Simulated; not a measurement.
Results of a calculation; reference values are marked as such.
Neutral rutherfordium inside a hard spherical wall (all orbitals vanish at R), configuration held at [Rn] 5f14 6d2 7s2 and not refilled when levels cross. Level of theory: scalar-relativistic Kohn-Sham, PBE, spin-polarised, spherical densities, point nucleus; open shells are filled with parallel spins first (spin-orbit coupling, left out, can overturn this in heavy ions) (a radial shooting solver on a logarithmic mesh with Libxc functionals). Eigenvalues in eV for spin up, with the zero of energy where the potential of the charges vanishes at infinity; a dash marks a level that is unbound or too diffuse for the functional's potential to be trusted. A positive occupied level is held by the wall or, in an anion where self-interaction has pushed it up, behind a barrier. The pressure on the wall is -dE/dV.

R (bohr)	E (hartree)	kinetic (hartree)	e(6p)	e(5f)	e(7s)	e(6d)	e(7p, empty)	e(7d, empty)	pressure (GPa)
free	-38524.8073	48611.139	-33.546	-17.383	-6.228	-2.484	-1.361	-	0
15	-38524.8073	48611.139	-33.544	-17.381	-6.226	-2.483	-1.351	1.138	< 0.0001
10	-38524.8063	48611.148	-33.449	-17.284	-6.162	-2.402	-1.125	2.998	0.0247
6	-38524.7360	48611.575	-31.562	-15.315	-4.541	-0.674	2.283	12.593	5.11
5	-38524.5878	48612.296	-29.576	-13.191	-2.172	1.410	6.670	21.398	23.6
3	-38521.6713	48624.885	-15.697	2.411	28.568	20.814	54.974	92.996	1350
2	-38501.9944	48702.862	35.002	49.488	162.46	93.411	226.86	301.80	31700
1.5	-38438.6228	48928.924	164.54	137.33	462.26	262.89	577.28	691.21	268000

Time and hardware: 8 timed runs behind this needed 0.38 to 0.45 s of wall time each (median 0.42 s), on one thread (processor not recorded).
